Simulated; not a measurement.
Compare A (`FC(F)CCC(F)F`) with its isomer B (`CC(F)C(F)(F)CF`).

Gas-phase electronic energies from the program, PBE0-D4/def2-TZVP geometries. CCSD(T)/CBS adds triple-zeta CCSD(T) − MP2 to the extrapolated MP2 energy (def2 sets, frozen cores). Functionals use def2-TZVPP. B3LYP here is the variant with VWN-RPA as its local correlation; programs differ in this. Each species was taken in one conformer, which may not be the lowest.

Which isomer does CCSD(T)/CBS put lower? Give the gap. (Estimate.)

The program gave: A, by 6.7 kcal/mol.

Give E(B) − E(A) in kcal/mol with B2PLYP, LDA (SPW92), CCSD(T)/def2-TZVPP, B3LYP-D4, CCSD/def2-TZVPP, CCSD(T)/def2-SVP, B3LYP. (Estimate.)

Computed: B2PLYP 7.1, LDA (SPW92) 7.3, CCSD(T)/def2-TZVPP 7.0, B3LYP-D4 6.7, CCSD/def2-TZVPP 7.0, CCSD(T)/def2-SVP 7.2, B3LYP 6.9. None reverses the order clearly.

Largest T1 diagnostic: 0.011.

Leaving LDA and LC-ωPBE aside and taking each functional with its dispersion term where it has one, the values, not all of them listed here, spread over 1.7 kcal/mol, from B97M-V to PBE-QIDH.

Wall times of runs on species here (14 atoms): B97M-V/def2-TZVPP single point (2 runs), 3.6 to 14 s each; PBE0-D4/def2-TZVP vibrational analysis, 3.6 min. They ran on one NVIDIA H100 GPU, with 2 threads of AMD EPYC 7R13. The hosts and some GPUs were shared, so the times are rough. The program was a development build.
